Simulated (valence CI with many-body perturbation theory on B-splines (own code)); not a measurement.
**E1 transitions of Hs LXXVIII**

Level of theory: configuration interaction combined with many-body perturbation theory (CI+MBPT): three valence electrons over a frozen Dirac-Fock core [Ar] 3d10, a basis of 11 s, 11 p, 10 d, 8 f, 5 g, 2 h functions for each j, with the one-electron correlation potential Σ1, the two-electron term Σ2, the three-electron term Σ3, Breit, model QED; selected CI, second order for the rest, scaled by the run's own slope (own B-spline code, finite nucleus).

The last digits are not significant, and no measured levels were compared; by estimate large intervals hold to a few tenths of a per cent, small ones and those within an open d or f shell to about a per cent.

Lines 201 to 250 of 556 in falling wavelength, among levels below 2939.4 eV, chosen from the strongest by gf and those to the six lowest levels. Wavelengths and rates use the calculated energies. Electric multipoles are in the length gauge with retardation, E1 and E2 with the static RPA response of the core. Weak lines are less certain than strong ones. Lines between different terms over intervals too small for the method are left out, as are lines whose strength nearly cancels. Where a level lies close to another of its J and parity, the split of strength between their lines is uncertain. The highest levels of a list are the least certain.

Levels are named by their leading jj configuration (3d3/2^4 stands for four electrons in 3d with j = 3/2), which in mixed levels can hold well under half, so a name can repeat and another be missing. Letters in brackets count levels of one name in rising energy.

```csv
λ vac (nm),Upper,Lower,A (s⁻¹),S (a.u.)
2.871,(4p1/2 4p3/2 4f5/2) J=5/2 [b],(4p1/2 4p3/2 4d3/2) J=3/2 [b],1.97e+12,1.38e-01
2.868,(4s 4p1/2 4d5/2) J=7/2,(4s 4p1/2 4p3/2) J=5/2,1.57e+12,1.46e-01
2.868,(4s 4d5/2 4f5/2) J=7/2 [b],(4s 4d3/2 4d5/2) J=5/2 [b],3.01e+11,2.80e-02
2.867,(4s 4d3/2 4d5/2) J=7/2 [b],(4s 4p3/2 4d3/2) J=7/2,1.68e+11,1.56e-02
2.867,(4s 4d5/2 4f5/2) J=3/2 [a],(4s 4p3/2 4f5/2) J=1/2,6.26e+11,2.91e-02
2.866,(4s 4d5/2 4f7/2) J=7/2,(4s 4p3/2 4f7/2) J=7/2 [a],2.51e+11,2.34e-02
2.865,(4s 4d5/2^2) J=1/2,(4s 4p3/2 4d5/2) J=1/2,1.17e+12,2.72e-02
2.864,(4s 4d3/2 4f5/2) J=3/2 [a],(4s 4d3/2^2) J=3/2,6.30e+11,2.92e-02
2.864,(4s 4d5/2 4f5/2) J=3/2 [a],(4s 4p3/2 4f5/2) J=5/2 [a],5.73e+11,2.66e-02
2.863,(4s 4d5/2^2) J=7/2,(4s 4p3/2 4d5/2) J=7/2 [b],8.59e+11,7.96e-02
2.861,(4s^2 4f5/2) J=5/2,(4s^2 4d3/2) J=3/2,1.10e+12,7.63e-02
2.861,(4s 4p3/2 4f5/2) J=3/2 [b],(4s 4p3/2 4d3/2) J=1/2 [b],1.24e+12,5.74e-02
2.860,(4s^2 4d5/2) J=5/2,(4s^2 4p3/2) J=3/2,1.93e+12,1.33e-01
2.860,(4s 4d3/2 4d5/2) J=3/2 [a],(4s 4p3/2 4d3/2) J=3/2 [a],9.80e+11,4.52e-02
2.855,(4s 4d5/2 4f5/2) J=3/2 [b],(4s 4d3/2 4d5/2) J=3/2 [b],1.21e+12,5.54e-02
2.854,(4s 4d5/2^2) J=5/2,(4s 4p3/2 4d5/2) J=7/2 [a],2.88e+11,1.98e-02
2.853,(4p1/2 4p3/2 4d5/2) J=5/2 [b],(4p1/2 4p3/2^2) J=5/2,3.38e+11,2.33e-02
2.853,(4s 4d3/2 4f5/2) J=5/2 [b],(4s 4d3/2^2) J=5/2,6.05e+11,4.16e-02
2.850,(4s 4d3/2 4f5/2) J=3/2 [b],(4s 4d3/2^2) J=1/2,1.08e+12,4.94e-02
2.848,(4s 4p1/2 4d5/2) J=5/2 [a],(4s 4p1/2 4p3/2) J=3/2 [a],1.78e+12,1.21e-01
2.848,(4s 4d5/2 4f5/2) J=1/2 [b],(4s 4d3/2 4d5/2) J=1/2,8.73e+11,1.99e-02
2.848,(4p1/2 4p3/2 4d5/2) J=7/2 [b],(4p1/2 4p3/2^2) J=5/2,2.68e+12,2.45e-01
2.846,(4s 4p3/2 4f5/2) J=5/2 [b],(4s 4p3/2 4d3/2) J=3/2 [b],1.75e+12,1.19e-01
2.844,(4s 4p3/2 4d5/2) J=5/2 [b],(4s 4p3/2^2) J=3/2,3.15e+12,2.14e-01
2.843,(4s 4p3/2 4d5/2) J=3/2 [b],(4s 4p3/2^2) J=1/2,1.58e+12,7.16e-02
2.842,(4p1/2 4d5/2^2) J=5/2,(4p1/2 4p3/2 4d5/2) J=5/2 [a],1.81e+12,1.23e-01
2.842,(4s 4d3/2 4f5/2) J=5/2 [a],(4s 4d3/2^2) J=3/2,6.19e+11,4.21e-02
2.841,(4s 4d5/2 4f5/2) J=1/2 [a],(4s 4p3/2 4f5/2) J=1/2,1.53e+12,3.46e-02
2.841,(4s 4p3/2 4d5/2) J=7/2 [a],(4s 4p3/2^2) J=5/2,1.73e+12,1.57e-01
2.840,(4p1/2 4d5/2^2) J=3/2,(4p1/2 4p3/2 4d5/2) J=3/2 [a],1.57e+12,7.10e-02
2.838,(4s 4d3/2 4f5/2) J=1/2,(4s 4d3/2^2) J=1/2,1.41e+12,3.19e-02
2.837,(4s 4d5/2 4f5/2) J=5/2 [b],(4s 4d3/2 4d5/2) J=5/2 [b],1.07e+12,7.25e-02
2.837,(4p1/2 4p3/2 4d5/2) J=5/2 [b],(4p1/2 4p3/2^2) J=3/2,2.90e+12,1.96e-01
2.832,(4s 4d5/2 4f5/2) J=7/2 [b],(4s 4p3/2 4f5/2) J=7/2 [a],4.43e+11,3.97e-02
2.830,(4s 4d5/2 4f5/2) J=1/2 [a],(4s 4p3/2 4f5/2) J=3/2 [a],1.56e+12,3.48e-02
2.824,(4s 4d3/2 4d5/2) J=7/2 [b],(4s 4p3/2 4d3/2) J=5/2 [a],2.56e+11,2.28e-02
2.824,(4s 4d3/2 4f5/2) J=7/2 [b],(4s 4d3/2^2) J=5/2,1.83e+12,1.63e-01
2.821,(4s 4d5/2 4f5/2) J=9/2 [a],(4s 4p3/2 4f5/2) J=9/2,7.13e+11,7.90e-02
2.821,(4s 4p3/2 4f5/2) J=3/2 [a],(4s 4p3/2 4d3/2) J=1/2 [a],1.48e+12,6.57e-02
2.817,(4p1/2 4d5/2^2) J=9/2,(4p1/2 4p3/2 4d5/2) J=9/2,7.38e+11,8.15e-02
2.816,(4s 4d5/2 4f5/2) J=7/2 [b],(4s 4d3/2 4d5/2) J=7/2 [b],4.75e+11,4.19e-02
2.814,(4s 4d5/2 4f5/2) J=3/2 [a],(4s 4d3/2 4d5/2) J=3/2 [a],1.86e+12,8.16e-02
2.811,(4s 4d5/2 4f7/2) J=7/2,(4s 4p3/2 4f5/2) J=7/2 [b],1.95e+11,1.71e-02
2.810,(4s 4p3/2 4f5/2) J=1/2,(4s 4p3/2 4d3/2) J=1/2 [a],1.07e+12,2.35e-02
2.810,(4s 4p3/2 4f5/2) J=5/2 [a],(4s 4p3/2 4d3/2) J=3/2 [a],2.11e+12,1.38e-01
2.809,(4s 4p3/2 4f5/2) J=7/2 [a],(4s 4p3/2 4d3/2) J=5/2 [a],2.17e+12,1.90e-01
2.809,(4p1/2 4d3/2 4f5/2) J=5/2,(4p1/2 4d3/2^2) J=5/2,9.83e+11,6.45e-02
2.807,(4s 4p3/2 4f5/2) J=7/2 [b],(4s 4p3/2 4d3/2) J=5/2 [b],2.15e+12,1.88e-01
2.804,(4s 4p1/2 4d5/2) J=5/2 [b],(4s 4p1/2 4p3/2) J=5/2,3.33e+11,2.18e-02
2.802,(4s 4d5/2^2) J=5/2,(4s 4p3/2 4d5/2) J=5/2 [a],2.12e+12,1.38e-01
```

Cost: the run behind this took 84 s on one thread of AMD EPYC 7R43 (Zen 3). The host was shared, so the time is rough.
